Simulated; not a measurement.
`O[C](=S)[InH][F]` and `NC(O)=S` differ in one atom or group.

PBE0-D4/def2-TZVP geometries, multiplicity 1. Each molecule was computed in one conformer, which needn't be the lowest.

Elements past krypton have def2 core potentials.

```csv
property,`O[C](=S)[InH][F]`
size of the dipole moment (ωB97M-V/def2-TZVPP) / D,3.77
HOMO–LUMO gap (PBE/def2-TZVPP) / eV,2.03
size of the dipole moment (B3LYP/def2-TZVPP) / D,3.43
HOMO–LUMO gap (PBE0/def2-TZVPP) / eV,3.83
LUMO energy (ωB97M-V/def2-TZVPP) / eV,-0.96
zero-point energy (PBE0-D4/def2-TZVP) / kJ/mol,77.9
```

(1) What does the change do to each property? (An estimate is asked.)

Answers

(1) The program gave:
```json
{"property": "size of the dipole moment (ωB97M-V/def2-TZVPP) / D", "`NC(O)=S`": "3.31", "shift": "-0.46"}
{"property": "HOMO–LUMO gap (PBE/def2-TZVPP) / eV", "`NC(O)=S`": "4.04", "shift": "2.01"}
{"property": "size of the dipole moment (B3LYP/def2-TZVPP) / D", "`NC(O)=S`": "3.26", "shift": "-0.17"}
{"property": "HOMO–LUMO gap (PBE0/def2-TZVPP) / eV", "`NC(O)=S`": "6.21", "shift": "2.38"}
{"property": "LUMO energy (ωB97M-V/def2-TZVPP) / eV", "`NC(O)=S`": "1.90", "shift": "2.86"}
{"property": "zero-point energy (PBE0-D4/def2-TZVP) / kJ/mol", "`NC(O)=S`": "130.0", "shift": "52.1"}
```

Dipoles are sizes alone; their direction can turn.

B3LYP here is the variant with VWN-RPA as its local correlation; programs differ in this.

Positive LUMOs are unbound, so they and the gaps depend on the basis.

Wall times of runs on species here (7 atoms): PBE0-D4/def2-TZVPP single point (2 runs), 2.6 to 2.8 s each; B97M-V/def2-TZVPP single point (2 runs), 6 to 7.5 s each; wB97M-V/def2-TZVPP single point (2 runs), 8.5 to 9 s each; PBE0-D4/def2-TZVP relaxation (2 runs), 23 to 43 s each; PBE0-D4/def2-TZVP vibrational analysis (2 runs), 78 s to 1.8 min each. They ran on 2 to 4 threads of Arm Neoverse V1 or Intel Xeon Platinum 8259CL. The hosts were shared, and the program was a development build.
